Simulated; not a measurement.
Cu(hfac)(PH3) (C5H4CuF6O2P). Charge 0, multiplicity 3. Geometry PBE-D4/def2-SVP, that of the neutral singlet; atoms count from 1.

Cartesian coordinates in Å:
```
Cu -1.444 -0.888 0.497
O -1.179 0.627 -0.741
C -0.033 1.128 -0.955
C -0.056 2.298 -1.965
F -0.918 3.251 -1.556
F -0.468 1.854 -3.173
F 1.155 2.876 -2.128
C 1.208 0.746 -0.406
C 1.358 -0.327 0.499
C 2.781 -0.672 0.992
F 2.812 -0.714 2.339
F 3.711 0.221 0.582
F 3.145 -1.888 0.528
O 0.461 -1.088 0.975
H 2.103 1.303 -0.704
P -3.207 -1.932 1.132
H -4.302 -2.155 0.233
H -3.978 -1.372 2.202
H -3.148 -3.268 1.649
```

Single mean-field runs in def2-TZVP are fitted with def2-universal-jkfit. At PBE0-D4/def2-TZVP a singlet of charge 0 lies 2.71 eV below the triplet at the same geometry.

**Question.** Estimate the Mulliken populations from the PBE0/def2-TZVP orbitals of the program.

**Answer.** 
```tsv
atom	charge (e)	spin (α − β)	d electrons
Cu1	0.16	0.02	9.83
O2	-0.39	0.39	–
C3	0.22	0.33	–
C4	0.44	0.00	–
F5	-0.16	0.00	–
F6	-0.16	0.01	–
F7	-0.17	0.00	–
C8	-0.24	0.55	–
C9	0.22	0.33	–
C10	0.44	0.00	–
F11	-0.16	0.00	–
F12	-0.17	0.00	–
F13	-0.16	0.01	–
O14	-0.39	0.39	–
H15	0.19	-0.03	–
P16	-0.05	0.00	–
H17	0.12	0.00	–
H18	0.12	0.00	–
H19	0.12	0.00	–
```
Mulliken values and Mayer orders depend strongly on the basis.

**Question.** Where does the spin sit?

**Answer.** Summed by element: Cu 0.02, O 0.78, C 1.20, F 0.02, H -0.02, P 0.00, of 2 unpaired in all. Largest on single atoms: C8 0.55, O14 0.39, O2 0.39.

**Question.** And the Mayer bond orders between bonded heavy atoms (over 0.3)?

**Answer.** Cu1–O2 0.45 (1.97 Å); Cu1–O14 0.45 (1.97 Å); Cu1–P16 0.93 (2.15 Å); O2–C3 1.37 (1.27 Å); C3–C4 1.07 (1.55 Å); C3–C8 1.18 (1.41 Å); C4–F5 1.15 (1.35 Å); C4–F6 1.14 (1.35 Å); C4–F7 1.11 (1.35 Å); C8–C9 1.18 (1.41 Å); C9–C10 1.07 (1.55 Å); C9–O14 1.37 (1.27 Å); C10–F11 1.15 (1.35 Å); C10–F12 1.11 (1.35 Å); C10–F13 1.14 (1.35 Å).
